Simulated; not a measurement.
Reactions of CH8O2Si2, SMILES `OC[SiH](O)[SiH3]`.

Gas-phase electronic energies from the program, PBE0-D4/def2-TZVP geometries. CCSD(T)/CBS is the MP2 limit (def2-TZVPP, def2-QZVPP) plus CCSD(T) − MP2 in def2-TZVPP, frozen cores. This one scheme is used for every species. Functionals use def2-TZVPP. B3LYP here is the variant with VWN-RPA as its local correlation; programs differ in this. For Ge, Mg, Se outer-core shells are correlated without core-valence functions, which leaves a few kJ/mol of doubt a bond. Scalar relativity is left out up to krypton. One conformer a species, not always the lowest.

| reaction | r2SCAN-D4 (kcal/mol) | ωB97M-V (kcal/mol) | B3LYP-D4 (kcal/mol) |
| --- | --- | --- | --- |
| `OC[SiH](O)[SiH3]` + `O[SiH](O)[O][AlH2]` → `OC[SiH2][SiH3]` + `O[Si](O)(O)[O][AlH2]` | -8.6 | -8.3 | -7.9 |
| `OC[SiH](O)[SiH3]` + `C=CCS` → `C=CCS[SiH3]` + `OC[SiH2]O` | -15.0 | -16.5 | -15.2 |
| `OC[SiH](O)[SiH3]` + `NB(O)O[SiH3]` → `NB(O[SiH3])O[SiH3]` + `OC[SiH2]O` | -20.6 | -23.2 | -22.9 |
| `OC[SiH](O)[SiH3]` + `CCOC` → `CO[SiH](O)[SiH3]` + `CCCO` | -37.1 | -38.0 | -37.5 |
| `OC[SiH](O)[SiH3]` + `N=C([SiH3])S` → `N=C([SiH3])S[SiH3]` + `OC[SiH2]O` | -11.8 | -13.5 | -12.4 |
| `OC[SiH](O)[SiH3]` + H₂ → `O[SiH2][SiH3]` + CH₃OH | -6.1 | -6.9 | -7.4 |
| `OC[SiH](O)[SiH3]` + `CBOCN` → `CB[SiH](O)[SiH3]` + `NCOCO` | 45.6 | 47.4 | 46.5 |
| `OC[SiH](O)[SiH3]` + `C=[C]([GeH3])[SeH]` → `O[SiH]([SiH3])[GeH3]` + `C=C([SeH])CO` | -4.8 | -3.9 | -4.4 |
| `OC[SiH](O)[SiH3]` + `C[S][AlH][F]` → `OC[SiH2]O` + `C[S][Al]([F])[SiH3]` | -3.0 | -3.0 | -3.2 |
| `OC[SiH](O)[SiH3]` + `[OH][Mg][Cl]` → `[SiH3][O][Mg][Cl]` + `OC[SiH2]O` | -28.0 | -30.0 | -29.0 |

Task: Give the CCSD(T)/CBS values in the same order. (An estimate is asked.)

Result: the program gave: -8.4, -16.1, -22.5, -39.2, -13.2, -7.4, 46.9, -3.9, -3.6, -30.3 kcal/mol.

Largest T1 diagnostic: 0.014, for `N=C([SiH3])S[SiH3]`.

Wall times of runs on species here (2 to 14 atoms): PBE0-D4/def2-TZVPP single point (27 runs), 0.05 to 7 s each on 2 to 4 threads, plus one NVIDIA H100 GPU for one of the runs; B97M-V/def2-TZVPP single point (16 runs), 0.15 to 18 s each on 2 to 4 threads; MP2/def2-QZVPP single point (23 runs), 5.5 to 64 s each on 2 to 4 threads, plus one NVIDIA H100 GPU for one of the runs; PBE0-D4/def2-TZVP vibrational analysis (16 runs), 0.15 s to 6 min each on 2 to 4 threads. They ran on various AMD EPYC, Arm Neoverse and Intel Xeon processors (where recorded). Some hosts and some GPUs were shared, and the program was a development build.
